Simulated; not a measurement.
The numbers below are computed, except where a source is named.
All-electron atom: Ra I in [Hg] 7s2 6p(up 3, down 3) (the NIST ground configuration).

Level of theory: scalar-relativistic Kohn-Sham, r2SCAN, spin-polarised, spherical densities, finite nucleus; meta-GGA in the generalised Kohn-Sham scheme; Fermi nuclear charge, rms radius 5.7211 fm (a radial shooting solver on a logarithmic mesh with Libxc functionals).

Energy parts (eV):
total: -679357.69
kinetic: 784610.02
electron-nucleus: -1707883.79
Hartree: 255799.36
exchange-correlation: -11883.28

Orbitals (lengths in bohr, moments of r in powers of bohr; r(90%) holds 90 % of the orbital's charge):
\begin{tabular}{lrrrr}
orbital & occ. & eigenvalue (eV) & r(90%) & <r^4> \\ \hline
1s & 2 & -104242.1 & 0.0269 & 2.477e-07 \\
2s & 2 & -19192.53 & 0.0954 & 0.00003463 \\
2p & 6 & -16175.71 & 0.0922 & 0.00003028 \\
3s & 2 & -4774.805 & 0.232 & 0.001225 \\
3p & 6 & -3923.956 & 0.241 & 0.001420 \\
3d & 10 & -3131.458 & 0.226 & 0.001095 \\
4s & 2 & -1179.775 & 0.492 & 0.02545 \\
4p & 6 & -900.2885 & 0.532 & 0.03471 \\
4d & 10 & -599.7324 & 0.569 & 0.04476 \\
4f & 14 & -275.4589 & 0.605 & 0.05776 \\
5s & 2 & -246.4787 & 1.04 & 0.5109 \\
5p & 6 & -163.1615 & 1.18 & 0.8489 \\
5d & 10 & -70.8196 & 1.46 & 1.991 \\
6s & 2 & -35.9984 & 2.41 & 14.72 \\
6p & 6 & -17.2541 & 3.04 & 38.02 \\
7s & 2 & -3.3252 & 7.03 & 1040 \\
\end{tabular}

The highest occupied level is 7s at -3.325 eV. The density falls to 0.001 e/bohr^3 at r = 5.55 bohr. Summed over all electrons, <r^2> = 111.4 bohr^2, which gives a Langevin (diamagnetic) susceptibility term of -88.2 x 10^-6 cm^3/mol. The electron density at the nucleus is 4.846e+06 e/bohr^3 (large components only).

Time and hardware: the calculation behind this needed 0.29 s of wall time on one thread (processor not recorded).
